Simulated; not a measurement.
A set of 12 reactions (substitution), with CCSD(T)/CBS values in kJ/mol:

```csv
reaction,ΔE
`C[SiH2]BCl` + `COCS` → `COCSC` + `[SiH3]BCl`,42.6
`FCC(F)CC(F)F` + `CCO` → `CCOC(F)F` + `CC(F)CF`,-9.1
`C=CCO[SiH3]` + H–F → `FCO[SiH3]` + `C=C`,28.4
`CC(O)(F)C=O` + `C=CS` → `C=CSC=O` + `CC(O)F`,-22.4
`OC1(O)SS1` + NH₃ → `NC1(O)SS1` + H₂O,-15.4
`FC(F)(F)C(Cl)(Cl)Cl` + HCl → `FC(F)(Cl)C(Cl)(Cl)Cl` + H–F,26.9
`C[Se]CC#N` + `CB[SiH2]S` → `CB[SiH2]SC` + `N#CC[SeH]`,24.7
`C[Si](C)(F)[SeH]` + `O[SiH2][SiH](O)F` → `CO[SiH2][SiH](O)F` + `C[SiH](F)[SeH]`,105.9
`O[CH2][Ga]([F])[Cl]` + `[SiH3]S` → `OCS[SiH3]` + `[F][GaH][Cl]`,21.7
`[SiH3]CC(Cl)Cl` + HBr → `ClC(Cl)Br` + `C[SiH3]`,43.4
`C=C(Cl)CF` + H–F → `FCF` + `C=CCl`,36.7
`CCC(C)Br` + `[NH2][In]([F])[F]` → `C[NH][In]([F])[F]` + `CCCBr`,57.8
```

Gas-phase electronic energies from the program, PBE0-D4/def2-TZVP geometries. CBS: MP2 limit from def2 TZ/QZ plus the TZ coupled-cluster correction, frozen cores. This one scheme is used for every species. DFT in def2-TZVPP. B3LYP here is the variant with VWN-RPA as its local correlation; programs differ in this. def2 core potentials past Kr. For Br, Ga, In, Se outer-core shells are correlated without core-valence functions, which leaves a few kJ/mol of doubt a bond. Scalar relativity is left out up to krypton. Each species was taken in one conformer, which may not be the lowest.

Q: Give the mean, mean absolute and largest difference (level minus CCSD(T)/CBS, kJ/mol) for: PBE-D4, r2SCAN-D4, PBE0-D4, ωB97X-V, ωB97M-V, B3LYP, MP2/def2-TZVPP, SCS-MP2/def2-TZVPP, CCSD(T)/def2-TZVPP, HF/def2-QZVPP, MP2/def2-QZVPP, SCS-MP2/def2-QZVPP, HF/CBS(def2), CCSD/CBS(def2). (Estimate.)

A: Computed: 
| level | mean | mean absolute | largest |
| --- | --- | --- | --- |
| PBE-D4 | -4.4 | 5.9 | -16.2 |
| r2SCAN-D4 | -2.6 | 6.7 | -13.6 |
| PBE0-D4 | -2.1 | 4.2 | -8.2 |
| ωB97X-V | -2.4 | 6.1 | -14.8 |
| ωB97M-V | -0.9 | 4.3 | -12.0 |
| B3LYP | -5.7 | 10.6 | -21.6 |
| MP2/def2-TZVPP | 0.5 | 2.6 | 4.4 |
| SCS-MP2/def2-TZVPP | -1.6 | 2.8 | -5.9 |
| CCSD(T)/def2-TZVPP | 0.0 | 3.1 | 9.8 |
| HF/def2-QZVPP | -4.7 | 14.5 | 40.8 |
| MP2/def2-QZVPP | 0.4 | 3.9 | -8.6 |
| SCS-MP2/def2-QZVPP | -1.6 | 1.8 | -4.0 |
| HF/CBS(def2) | -4.7 | 14.5 | 40.8 |
| CCSD/CBS(def2) | 0.3 | 1.7 | 5.4 |

The largest T1 diagnostic in the set is 0.016, for `[NH2][In]([F])[F]` (customary mark 0.02).

CCSD(T)/CBS is a level of theory with its own doubt, and the functionals carry their triple-zeta basis error, so these figures describe this set and don't rank the functionals.

Wall-clock times of runs on species here (2 to 14 atoms): PBE-D4/def2-TZVPP single point (46 runs), 0.2 to 15 s each on 2 to 4 threads, plus one NVIDIA H100 GPU for 6 of the runs; B97M-V/def2-TZVPP single point (40 runs), 0.45 to 20 s each on 2 to 4 threads, plus one NVIDIA H100 GPU for 5 of the runs; MP2/def2-QZVPP single point (34 runs), 4.8 to 53 s each on 2 to 4 threads, plus one NVIDIA H100 GPU for 6 of the runs; PBE0-D4/def2-TZVP vibrational analysis (40 runs), 0.8 s to 4.5 min each on 2 to 4 threads, plus one NVIDIA H100 GPU for 5 of the runs. They ran on various AMD EPYC, Arm Neoverse and Intel Xeon processors (where recorded). Some hosts and some GPUs were shared, so the times are rough. The program was a development build.
